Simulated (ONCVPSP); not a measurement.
## Building the ONCV potential for protactinium (LDA (Perdew-Wang 92), scalar-relativistic).

```
Element                 : Pa
Generator               : ONCVPSP 4.0.1
Type                    : optimised norm-conserving Vanderbilt (ONCV)
Functional              : LDA (Perdew-Wang 92)
Relativity              : scalar-relativistic
Frozen core             : [Xe] 4f14 5d10
Valence charge          : 13
Reference configuration : 5f1.5 6s2 6p6 6d1.5 7s2
Partial waves           : 6s+7s: rc 2.30 bohr, ncon 4, nbas 8, qcut 6 1/bohr, 2 projectors; 6p: rc 2.05 bohr, ncon 4, nbas 7, qcut 4.8 1/bohr, 1 projector; 6d: rc 4.00 bohr, ncon 4, nbas 9, qcut 3.6 1/bohr, 2 projectors, debl 2 Ha; 5f: rc 1.80 bohr, ncon 4, nbas 8, qcut 8.4 1/bohr, 2 projectors, debl 0.6 Ha
Local potential         : polynomial inside 1.40 bohr (lpopt 5, dvloc0 0 Ha)
Core correction         : Teter function, fcfact 2.75, rcfact 1.05
```

- Cutoffs needed: 31 Ha and 35 Ha (the cutoffs (Ha) at which the residual kinetic energy of the hardest occupied pseudo-wave falls to 1 and 0.1 mHa per electron)
- Ghost test: ghosts flagged at negative energy: s at -111.8 eV, p at -28.0 eV; GHOST(+) flagged for d at 144.8 eV; a true bound ghost makes a file unfit for plane-wave use
- Configuration tests: 4 of 4 tests not solved or not reliable
- rms error of d²Exc/dni dnj: 7.05 mHa without and 4.97 mHa with the model core

Timing: the ONCVPSP run behind this needed 4.4 s on one thread (processor not recorded).
